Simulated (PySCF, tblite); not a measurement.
C5H6O2S2.
Cartesian coordinates in Å at the GFN2-xTB level; atoms count from 1:
```xyz
15
C5H6O2S2 angstrom
C     -2.2454    0.8115    0.5431
S     -1.5365   -0.6071   -0.3357
O     -2.0096   -0.5931   -1.6903
O     -1.7370   -1.7912    0.4495
C      0.2036   -0.2514   -0.3366
C      1.1939   -0.9632    0.2645
C      2.4668   -0.3891    0.0558
C      2.4080    0.7420   -0.6961
S      0.8016    1.1259   -1.1744
H     -2.0192    1.7072   -0.0208
H     -3.3160    0.6602    0.6006
H     -1.8111    0.8417    1.5339
H      1.0010   -1.8590    0.8249
H      3.3789   -0.8008    0.4473
H      3.2166    1.3745   -1.0047
```

Level of theory: PBE0/pcSseg-1 in PySCF (dipole) on a GFN2-xTB geometry, gas phase.

Masses are those of the commonest isotopes; rigid-rotor values at the optimised geometry. The values belong to one conformer with, in the numbering `[CH3:1][S:2](=[O:3])(=[O:4])[c:5]1[cH:6][cH:7][cH:8][s:9]1`, C1–S2–C5–C6 116°.

**Question.** Give the principal moments of inertia and the rotational constants in cm⁻¹.

**Answer.** Ia = 203.48, Ib = 547.96, Ic = 634.99 u·Å²; 505379 MHz·u·Å²/I gives 2484, 922.3 and 795.9 MHz, that is A = 0.08285, B = 0.03076, C = 0.02655 cm⁻¹.

**Question.** What kind of rotor is it?

**Answer.** An asymmetric top; Ray's κ = -0.850.

**Question.** Is it planar, by Δ = Ic − Ia − Ib?

**Answer.** Not planar: Δ = Ic − Ia − Ib = -116.45 u·Å². For a rigid frame Δ = −2 Σ m c², so Σ m c² = 58.23 u·Å² lies off the ab plane: 9.49 from hydrogen and 48.73 from heavier atoms. The atom farthest from that plane is 2.27 Å away.

**Question.** List the rotational levels J(Ka,Kc) to J = 2 (cm⁻¹).

**Answer.** Above 0(0,0):
J = 1: 1(0,1) 0.0573, 1(1,1) 0.1094, 1(1,0) 0.1136
J = 2: 2(0,2) 0.1717, 2(1,2) 0.2198, 2(1,1) 0.2325, 2(2,1) 0.3887, 2(2,0) 0.3889

**Question.** Predict some low-J microwave lines.

**Answer.** The dipole components are |μa| = 3.53 D, |μb| = 0.88 D, |μc| = 3.34 D. Intensities carry the squares of the components, which stand as 1.00 : 0.06 : 0.89 (a : b : c). Some lines, for components of 0.1 D or more:

```
type  branch         J(Ka,Kc)   MHz  lower level (cm⁻¹)
   a       Q  2(1,1) ← 2(1,2)   379               0.220
   c       Q  2(1,2) ← 2(0,2)  1442               0.172
   c       Q  1(1,1) ← 1(0,1)  1561               0.057
   b       Q  1(1,0) ← 1(0,1)  1688               0.057
   b       Q  2(1,1) ← 2(0,2)  1822               0.172
   b       R  1(1,1) ← 0(0,0)  3280               0.000
   a       R  2(1,2) ← 1(1,1)  3310               0.109
   c       R  1(1,0) ← 0(0,0)  3406               0.000
   a       R  2(0,2) ← 1(0,1)  3429               0.057
   a       R  2(1,1) ← 1(1,0)  3563               0.114
   c       Q  2(2,1) ← 2(1,1)  4684               0.232
   b       Q  2(2,0) ← 2(1,1)  4692               0.232
   b       R  2(1,2) ← 1(0,1)  4871               0.057
   c       R  2(1,1) ← 1(0,1)  5251               0.057
   b       R  2(2,1) ← 1(1,0)  8247               0.114
   c       R  2(2,0) ← 1(1,0)  8254               0.114
   b       R  2(2,0) ← 1(1,1)  8381               0.109
```

**Question.** Estimate the classical rotational partition function at 10 K, 50 K and 298.15 K.

**Answer.** Point group C1, symmetry number σ = 1; q = (√π/σ)·√((kT/h)³/(ABC)), k/h = 20836.6 MHz/K: 3950 at 10 K, 44100 at 50 K, 643000 at 298.15 K.

Its GFN2-xTB frequencies are all real (lowest 26 cm⁻¹). Constants of a rigid frame at the computed geometry: no zero-point averaging, no centrifugal distortion. A rigid rotor knows nothing of internal rotation, which can split or shift real lines.

Time: 41 s. Hardware: one thread, x86-64 server, no GPU, shared host. This is the PBE0/pcSseg-1 job that gave the dipole, with the shieldings it also computed.
